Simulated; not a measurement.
Ideal-gas functions of `FC1O[SiH2]1` at 600 K and 1 bar, from a frequency run at PBE0-D4/def2-TZVP.

Molar mass 78.12 g/mol, point group C1 (symmetry number 1), electronic degeneracy 1, moments of inertia 33.772, 108.295, 124.074 u Å². Harmonic wavenumbers (cm⁻¹, unscaled): 278, 451, 561, 620, 656, 746, 784, 948, 1063, 1137, 1175, 1354, 2259, 2284, 3126.

Use S(trans) = R[1.5 ln M + 2.5 ln T − 1.1517]; rotational temperatures θ = 24.2544 K / I; S(rot) = R[ln(√π/σ · √(T³/θAθBθC)) + 1.5]; for each mode x = 1.438777 ν̃/T, S = R[x/(eˣ − 1) − ln(1 − e⁻ˣ)] and H = RT x/(eˣ − 1); 1 cm⁻¹ = 0.0119627 kJ/mol; R = 8.31446 J/(mol·K).

By hand: the entropy, in J/(mol·K).

Translation 177.7. Rotation: θ = 0.7182, 0.224, 0.1955 K, giving 111.4. Vibration, mode by mode: 11.84, 8.06, 6.45, 5.74, 5.36, 4.51, 4.19, 3.07, 2.47, 2.15, 2.00, 1.42, 0.24, 0.23, 0.04, in all 57.8. Electronic 0.0. Sum 346.9 J/(mol·K).

By hand: H − E and G − E in kJ/mol, counted from the electronic energy.

Zero-point energy ½ × 17442 × 0.0119627 = 104.3; thermal vibration 21.5; translation, rotation and pV give 4 RT = 20.0. H − E = 145.8 kJ/mol, and G − E = 145.8 − 600 × 346.9/1000 = -62.3 kJ/mol.

Vibration gives 17 % of the entropy. The sum counts one conformer and one mirror image; others add a mixing term.

Wall-clock times of runs on this molecule (7 atoms): PBE0-D4/def2-TZVP relaxation, 21 s; PBE0-D4/def2-TZVP vibrational analysis, 78 s. They ran on 2 threads of Arm Neoverse V1. The hosts were shared, and the program was a development build.
